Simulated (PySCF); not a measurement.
## Telling isomers of C3H2BrNO apart by NMR

Theory: PBE0/pcSseg-1 with gauge-including orbitals, J couplings at B3LYP/pcJ-1 (pcSseg-1 on Br), structure optimised with PBE0-D3(BJ)/def2-SVP, in PySCF 2.14 (isolated molecule, averaged over atoms made equivalent by symmetry, fast rotation or ring inversion, non-relativistic Hamiltonian, single conformer).

Referencing at the same level of theory: 1H (σ = 31.27 ppm) and 13C (σ = 184.41 ppm) against TMS. Multiplet labels drop J under 1 Hz and among equivalent protons, and merge close values. Unscaled 3J(H,H) run several per cent high. Shifts are as computed. Against solution values, carbons near 30 ppm lie about +2 ppm off and those near 130 ppm about +5 ppm; carbons on Br a further +13 ppm. Of 1313 compounds with measured shifts, 239 miss one by over three times the rms of a fit or turn the order of signals round; such compounds aren't used in these exercises. Spin–orbit coupling, which shields carbons bonded to Br, is absent.

(1) Tabulate the signals of `Brc1cocn1`, `Brc1ccno1` and their relative energies.

(2) What is the quickest way to tell Brc1cocn1 from Brc1ccno1?

## Answers

(1) 
```json
{"SMILES": "Brc1cocn1", "carbon types": "1×C 2×CH", "δC": "153.4, 142.6, 139.1", "δH": "7.64 (d, 1H), 7.57 (d, 1H)", "E rel. (kcal/mol)": "0.0"}
{"SMILES": "Brc1ccno1", "carbon types": "1×C 2×CH", "δC": "163.5, 155.3, 110.8", "δH": "8.20 (d, 1H), 6.37 (d, 1H)", "E rel. (kcal/mol)": "24.7"}
```

Energies are electronic energies at PBE0/pcSseg-1 on these geometries, without zero-point or thermal terms, each for the one conformer computed, which needn't be the lowest.

(2) Both give the same number of carbon signals, with the same numbers of each carbon type, so the positions decide. The first has an aromatic carbon bearing bromine (C) at 139.1 ppm, the second an aromatic CH at 110.8 ppm. Their most deshielded carbons lie at 153.4 and 163.5 ppm. In the proton spectra the most deshielded non-exchanging signals are 7.64 (d, J = 1.2 Hz, 1H) and 8.20 (d, J = 2.1 Hz, 1H).

Run times: 4 timed runs behind this (inputs of 8 atoms) took 11 to 43 s of wall time each, on one thread of Arm Neoverse V1 (where recorded). Some hosts were shared, so the times are rough.
